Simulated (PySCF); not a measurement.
Molfile (atoms numbered from 1):
```
C7H7NO2
     RDKit          3D

 17 17  0  0  0  0  0  0  0  0999 V2000
   -2.4216   -0.6937    0.2607 C   0  0  0  0  0  0  0  0  0  0  0  0
   -1.0628   -0.0948    0.0792 C   0  0  0  0  0  0  0  0  0  0  0  0
   -0.9231    1.2617   -0.2082 C   0  0  0  0  0  0  0  0  0  0  0  0
    0.3242    1.8342   -0.3921 C   0  0  0  0  0  0  0  0  0  0  0  0
    1.4655    1.0602   -0.2932 C   0  0  0  0  0  0  0  0  0  0  0  0
    1.3295   -0.2915   -0.0055 C   0  0  0  0  0  0  0  0  0  0  0  0
    2.5078   -1.1141    0.1027 N   0  0  0  0  0  0  0  0  0  0  0  0
    2.3546   -2.2892    0.3621 O   0  0  0  0  0  0  0  0  0  0  0  0
    3.5845   -0.5838   -0.0723 O   0  0  0  0  0  0  0  0  0  0  0  0
    0.0806   -0.8708    0.1814 C   0  0  0  0  0  0  0  0  0  0  0  0
   -2.9681   -0.6713   -0.6816 H   0  0  0  0  0  0  0  0  0  0  0  0
   -2.3527   -1.7248    0.5957 H   0  0  0  0  0  0  0  0  0  0  0  0
   -2.9949   -0.1239    0.9896 H   0  0  0  0  0  0  0  0  0  0  0  0
   -1.8091    1.8744   -0.2884 H   0  0  0  0  0  0  0  0  0  0  0  0
    0.4070    2.8872   -0.6127 H   0  0  0  0  0  0  0  0  0  0  0  0
    2.4502    1.4781   -0.4315 H   0  0  0  0  0  0  0  0  0  0  0  0
    0.0215   -1.9257    0.4040 H   0  0  0  0  0  0  0  0  0  0  0  0
  1  2  1  0
  2  3  2  0
  3  4  1  0
  4  5  2  0
  5  6  1  0
  6  7  1  0
  7  8  2  0
  7  9  1  0
  6 10  2  0
 10  2  1  0
  1 11  1  0
  1 12  1  0
  1 13  1  0
  3 14  1  0
  4 15  1  0
  5 16  1  0
 10 17  1  0
M  CHG  2   7   1   9  -1
M  END
```

Theoretical values (PySCF 2.14): geometry from GFN2-xTB, σ from GIAO-PBE0/pcSseg-1. In vacuum, averaged over atoms made equivalent by symmetry, fast rotation or ring inversion, one computed conformer, non-relativistic.

Task: Predict the 2D correlation tables (HSQC, COSY, HMBC).

Result: 

HSQC (one-bond C–H):
```
                δH           δC
        8.60 (H17)  132.0 (C10)
        8.56 (H16)   129.1 (C5)
        7.82 (H14)   141.8 (C3)
        7.77 (H15)   134.1 (C4)
2.64 (H11/H12/H13)    23.7 (C1)
```

COSY cross peaks (H two or three bonds apart, from the bond graph; peaks can be absent where the dihedral angle is near 90°):
```
        δH          δH
8.56 (H16)  7.77 (H15)
7.82 (H14)  7.77 (H15)
```

HMBC (two and three bonds, from the bond graph):
```
                δH                                                          δC
        8.60 (H17)   151.1 (C6), 145.2 (C2), 141.8 (C3), 129.1 (C5), 23.7 (C1)
        8.56 (H16)             151.1 (C6), 141.8 (C3), 134.1 (C4), 132.0 (C10)
        7.82 (H14)  145.2 (C2), 134.1 (C4), 132.0 (C10), 129.1 (C5), 23.7 (C1)
        7.77 (H15)              151.1 (C6), 145.2 (C2), 141.8 (C3), 129.1 (C5)
2.64 (H11/H12/H13)                         145.2 (C2), 141.8 (C3), 132.0 (C10)
```

Shifts are taken against calculated references (same method and geometry level): ¹H (31.72 ppm) and ¹³C (186.93 ppm) against TMS.

Short H···H contacts in this conformer between protons four or more bonds apart (candidates for NOE cross peaks, intensity ∝ r⁻⁶): H12···H17 2.39 Å, H13···H14 2.65 Å.

Shifts are as computed. Against solution values, carbons near 30 ppm lie about +3 ppm off and those near 130 ppm about +5 ppm. Of 1211 compounds with measured shifts, 218 miss one by over three times the rms of a fit or turn the order of signals round; such compounds aren't used in these exercises.

Time and hardware: the PBE0/pcSseg-1 NMR shielding run behind this (17 atoms in its input) took 40 s of wall time on one thread (processor not recorded).
